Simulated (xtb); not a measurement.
Here is a job for xtb.
```
$ xtb mol.xyz --gfn 1 --json

# file mol.xyz
9

F      2.21885290     0.19334445    -1.14768293
Si     1.49242503     0.32186169     0.23964350
F      2.33834457    -0.41456129     1.33748724
F      1.39842636     1.84874384     0.60070824
O      0.05739792    -0.36176336     0.18858272
Si    -1.48267425    -0.38331814    -0.20760702
F     -1.71986274     0.17718168    -1.65679789
F     -2.32640504     0.48452724     0.79431689
F     -1.97554429    -1.87206957    -0.14549515
```

Q: What does this run give for the partial charges in atom order, total energy, HOMO-LUMO gap?

A: 
| Item | Value |
|---|---|
| partial charges in atom order | F1 -0.20, Si2 0.74, F3 -0.20, F4 -0.20, O5 -0.29, Si6 0.74, F7 -0.20, F8 -0.20, F9 -0.20 |
| total energy | -39.8232 Eh |
| HOMO-LUMO gap | 10.67 eV |
